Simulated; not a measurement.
Harmonic frequencies (cm⁻¹) at PBE0-D4/def2-TZVP from the program: 68, 77, 398, 429, 551, 580, 656, 668, 1422, 1877, 1901, 2336.

Question: Which molecule is it?
A. `O=C=[N][InH2]`
B. `[CH3][InH][Cl]`
C. `[OH][In]([SH])[SH]`
D. `O=C=[N][InH][Cl]`

Answer: A.

Wall times of runs on species here: PBE0-D4/def2-TZVP vibrational analysis (4 runs), 26 to 95 s each. They ran on 4 threads of Intel Xeon 6975P-C (where recorded). Some shared hosts; development build.
